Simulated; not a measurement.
`[SnH3][CH]1C[SiH2]1` + `CS[SiH3]` → `[SiH3][S][SnH3]` + `CC1C[SiH2]1`  (redistribution)

Program: an electronic-structure code. Geometries: PBE0-D4/def2-TZVP. ΔE: electronic, gas phase. CCSD(T)/CBS adds triple-zeta CCSD(T) − MP2 to the extrapolated MP2 energy (def2 sets, frozen cores). DFT in def2-TZVPP. B3LYP here is the variant with VWN-RPA as its local correlation; programs differ in this. def2 core potentials past Kr. For Sn outer-core shells are correlated without core-valence functions, which leaves a few kJ/mol of doubt a bond.

| level | ΔE (kcal/mol) | difference from CCSD(T)/CBS |
| --- | --- | --- |
| PBE-D4 | -21.1 | -0.3 |
| r2SCAN-D4 | -21.9 | -1.1 |
| PBE0-D4 | -21.8 | -1.0 |
| B3LYP-D4 | -21.5 | -0.7 |
| ωB97X-V | -21.1 | -0.3 |
| ωB97M-V | -21.2 | -0.4 |
| B2PLYP | -21.1 | -0.3 |
| PBE | -21.2 | -0.4 |
| r2SCAN | -22.0 | -1.2 |
| PBE0 | -21.9 | -1.1 |
| B3LYP | -21.6 | -0.8 |
| HF/def2-TZVPP | -23.3 | -2.5 |
| MP2/def2-TZVPP | -20.1 | 0.7 |
| SCS-MP2/def2-TZVPP | -20.1 | 0.7 |
| CCSD/def2-TZVPP | -20.6 | 0.2 |
| CCSD(T)/def2-TZVPP | -20.2 | 0.6 |
| HF/def2-QZVPP | -23.3 | -2.5 |
| MP2/def2-QZVPP | -20.5 | 0.3 |
| SCS-MP2/def2-QZVPP | -20.5 | 0.3 |
| HF/CBS(def2) | -23.2 | -2.4 |
| MP2/CBS(def2) | -20.7 | 0.1 |
| CCSD/CBS(def2) | -21.2 | -0.4 |
| CCSD(T)/CBS | -20.8 | 0 |

Largest T1 diagnostic among the species: 0.013.

In def2-TZVPP, CCSD(T) changes the Hartree–Fock value by +3.1 kcal/mol (the triples alone add +0.4 kcal/mol) and MP2 changes it by +3.1 kcal/mol.

CCSD(T)/CBS has its own doubt, a few kJ/mol and more with outer-core shells, so smaller differences from it don't rank the levels.

Wall-clock times of runs on species here (9 to 12 atoms): PBE-D4/def2-TZVPP single point (4 runs), 1.1 to 4.3 s each; r2SCAN-D4/def2-TZVPP single point (4 runs), 2.2 to 8 s each; MP2/def2-QZVPP single point (4 runs), 6.5 to 39 s each; CCSD(T)/def2-TZVPP single point (4 runs), 16 s to 9.5 min each. They ran on 2 to 4 threads of Arm Neoverse V1 or Arm Neoverse V2. The hosts were shared, and the program was a development build.
